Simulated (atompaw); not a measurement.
Pseudopotential generation for sulfur: PAW (atompaw), LDA (PW92), scalar-relativistic.

atompaw 4.2.0.5 was run on this input:

```
S 16
LDA-PW scalarrelativistic loggrid 1500 logderivrange -4 5 226
3 3 0 0 0 0
3 1 3
0 0 0
c
c
v
c
v
2
1.25 0.90 0.85 0.75
y
-1.7
n
y
-0.25
n
y
0.1
n
custom polynom2 7 10 vanderbiltortho sinc
3 0 troulliermartins
1.25
1.25
1.25
1.25
1.25
PWSCFOUT
UPFDX 0.0125d0 UPFXMIN -7.d0 UPFZMESH 16.d0
END
```

Command:

```bash
atompaw < S.input > S.log
```

Output (summary file):

```
Completed calculations for S (AE)

 Exchange-correlation type: LDA, Perdew-Wang correlation

 Radial integration grid is logarithmic
 r0 =   4.9965115E-04 h =   7.9944185E-03   n =      1500 rmax =   8.0000000E+01

 Scalar relativistic calculation

 AEatom converged in  21 iterations
   nz     =  16.00
   delta  =       6.345421411871E-17

 All Electron Orbital energies:
  n  l      occupancy      energy
  1  0      2.0000000E+00 -1.7707047E+02
  2  0      2.0000000E+00 -1.6354309E+01
  3  0      2.0000000E+00 -2.0308011E+00
  2  1      6.0000000E+00 -1.2366915E+01
  3  1      3.0000000E+00 -1.2406182E+00

 Total energy
   Total                    :     -794.79253493163765

 ---
 Completed calculations for S (SC)

 Exchange-correlation type: LDA, Perdew-Wang correlation

 Radial integration grid is logarithmic
 r0 =   4.9965115E-04 h =   7.9944185E-03   n =      1500 rmax =   8.0000000E+01

 Scalar relativistic calculation

 SCatom converged in   2 iterations
   nz     =  16.00
   delta  =       7.627022678259E-17

 Valence Electron Orbital energies:
  n  l      occupancy      energy
   3  0      2.0000000E+00 -2.0308011E+00
   3  1      3.0000000E+00 -1.2406182E+00

 Total energy
   Total                    :     -794.79253493095655
   Valence                  :      -62.61176305539830

 PAW parameters:
       lmax =            2
         rc =    1.2517420169815157
        irc =          980
   rc_shape =   0.90177539403766782
    rc_vloc =   0.85267004875066665
    rc_core =   0.75023163305267959
   Vloc: Norm-conserving Troullier-Martins with l= 3;e=   0.0000E+00
   Projector type: improved polynomial pseudization + Vanderbilt ortho.
   Sinc^2 compensation charge shape zeroed at   9.0178E-01

 Number of basis functions     5
 No.   n  nodes  l      Energy         Cp coeff         Occ
  1    3    2    0   -0.2030801E+01  0.3021724E+04  0.2000000E+01
  2  999    3    0   -0.1700000E+01  0.1929466E+04  0.0000000E+00
  3    3    1    1   -0.1240618E+01  0.8056481E+03  0.3000000E+01
  4  999    2    1   -0.2500000E+00  0.3230413E+03  0.0000000E+00
  5  999    0    2    0.1000000E+00 -0.5580065E+01  0.0000000E+00

 Eigenvalues of overlap operator (in the basis of projectors):
    1        3.62195293E-01
    2        1.42197292E+00
    3        1.52705141E+03
    4        1.02826204E+04
    5        5.25777296E+04

 Orbital leakage outside PAW augmentation regions
   orb  is_core?  %out_of_sphere
   1 0    T           0.00
   2 0    T           0.35
   3 0    F          72.62
   2 1    T           0.48
   3 1    F          80.63

 Summary of PAW energies
   Total valence energy     :    -62.61164979149603
   Smooth energy            :     50.38949538212177
   One center               :   -113.00114517361780
   Smooth kinetic           :      6.60360968094254
   Vloc energy              :     -0.32899411647241
   Smooth exch-corr         :    -12.70965899511567
   One-center xc            :    -35.06852136230975
```

Note: ghost state, extra bound levels that the all-electron valence spectrum of the same l lacks: s at -514.7 eV. A true bound ghost makes a file unfit for plane-wave use.

The run took about 1.6 s on one core of a shared server CPU.
